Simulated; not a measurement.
Single points on In(NHMe2)H3 (C₂H₁₀InN).

```yaml
crystal:
  periodic: [false, false, false]
  atoms:
    - {symbol: In, position_ang: [0.162077, 0.309404, -2.057472]}
    - {symbol: N, position_ang: [0.169720, 0.309642, 0.358829]}
    - {symbol: C, position_ang: [0.956411, -0.814780, 0.884125]}
    - {symbol: C, position_ang: [-1.200407, 0.355149, 0.887921]}
    - {symbol: H, position_ang: [0.648048, 1.190960, 0.591005]}
    - {symbol: H, position_ang: [1.986166, -0.768530, 0.481275]}
    - {symbol: H, position_ang: [0.500423, -1.766470, 0.545456]}
    - {symbol: H, position_ang: [0.997602, -0.821207, 1.997417]}
    - {symbol: H, position_ang: [-1.225251, 0.384455, 2.001323]}
    - {symbol: H, position_ang: [-1.724117, 1.244426, 0.488136]}
    - {symbol: H, position_ang: [-1.750467, -0.545285, 0.548903]}
    - {symbol: H, position_ang: [1.907566, 0.313291, -2.257337]}
    - {symbol: H, position_ang: [-0.720660, 1.816844, -2.246004]}
    - {symbol: H, position_ang: [-0.707133, -1.207879, -2.223568]}
basis:
  gaussian: {orbitals: def2-TZVP, initial_orbitals: start.molden}
hamiltonian: {xc: pbe}
correlation: {method: rpa}
scf: {omitted_lower_state_checks: [starts]}
```

The file start.molden holds the orbitals of an earlier run on this structure, at another level or in another basis.

```sh
$ dft run in.yaml --threads 4 --pin off --events-out ev --progress --plain --max-ram 4787MiB
```

Shortened log:

```
Functional definition: PBE
1580 factors; integrals over basis functions are off by at most 1.4e-3 eV
mean field evaluation 1: about -8896.3746 eV, gradient 8.5e0 eV
mean field evaluation 2: about -8896.4849 eV, gradient 1.1e-1 eV
mean field evaluation 4: about -8896.4608 eV, gradient 1.7e-4 eV
mean field -8896.46082705 eV, -326.9389051565 hartree, gradient 3.8e-6 eV, S^2 0.000000; 0 other end points of the search recorded, 0 dependent functions left out
7 core orbitals not correlated: weight in the atoms' cores, before any rotation towards them, 1.000 or more for the frozen orbitals, at most 0.000 for the correlated occupied ones
reference -8848.50385955 eV, -325.1765191071 hartree; 18, 18 occupied and 178, 178 virtual orbitals, 1580 factors
Total energy: -8886.72141582 eV, -326.5809883954 hartree
Checks for a lower state left out: starts
```

It took 6.5 s on 4 threads of Arm Neoverse V1 on a shared host.

First input, but with `hamiltonian: {xc: {name: wB97M-V}}`, `output: {orbitals: {seedname: orbitals}}` and without the key `correlation` (abridged; 10 s):

```
Functional definition: wB97M-V
mean field -8897.89883338 eV, -326.9917509144 hartree, gradient 9.2e-6 eV, S^2 0.000000
Total energy: -8897.89891107 eV, -326.9917537695 hartree
Checks for a lower state left out: starts
```

The first input with `gaussian: {orbitals: def2-TZVPD, initial_orbitals: start.molden}`, `hamiltonian: {xc: {name: B97M-V}}`, `output: {orbitals: {seedname: orbitals}}` and without the key `correlation` (abridged; 15 s):

```
Functional definition: B97M-V
mean field -8901.79601945 eV, -327.1349698607 hartree, gradient 1.4e-5 eV, S^2 0.000000
Total energy: -8901.79612477 eV, -327.1349737311 hartree
Checks for a lower state left out: starts
```

The first input with `gaussian: {orbitals: def2-TZVPD, initial_orbitals: start.molden}`, `hamiltonian: {xc: pbe0, dispersion: d4}`, `output: {orbitals: {seedname: orbitals}}` and without the key `correlation` (abridged; 4.5 s):

```
Functional definition: PBE0
mean field -8897.13909128 eV, -326.9638309069 hartree, gradient 1.6e-5 eV, S^2 0.000000
Total energy: -8897.37504452 eV, -326.9725020287 hartree
Checks for a lower state left out: starts
```

First input, but with `hamiltonian: {xc: {name: B97M-V}}`, `output: {orbitals: {seedname: orbitals}}` and without the key `correlation` (abridged; 11 s):

```
Functional definition: B97M-V
mean field -8901.77459687 eV, -327.1341825954 hartree, gradient 1.3e-5 eV, S^2 0.000000
Total energy: -8901.77469317 eV, -327.1341861343 hartree
Checks for a lower state left out: starts
```

The first input with `hamiltonian: {xc: pbe, dispersion: d4}`, `output: {orbitals: {seedname: orbitals}}` and without the key `correlation` (abridged; 2.1 s):

```
Functional definition: PBE
mean field -8896.46093513 eV, -326.9389091281 hartree, gradient 1.7e-5 eV, S^2 0.000000
Total energy: -8896.73911111 eV, -326.9491319069 hartree
Checks for a lower state left out: starts
```

As the first input, with `hamiltonian: {xc: {name: LC-wPBE}}`, `output: {orbitals: {seedname: orbitals}}` and without the key `correlation` (abridged; 2.7 s):

```
Functional definition: LC-wPBE
mean field -8900.66544342 eV, -327.0934219581 hartree, gradient 1.9e-5 eV, S^2 0.000000
Total energy: -8900.66544343 eV, -327.0934219584 hartree
Checks for a lower state left out: starts
```

Geometry: PBE-D4/def2-SVP.

In the def2 sets In takes a core potential; there is no spin–orbit coupling. LC-ωPBE has ω = 0.4 bohr⁻¹. Correlated methods freeze 7 core orbitals; core or outer-core shells of In are correlated, in sets that lack core-valence functions.
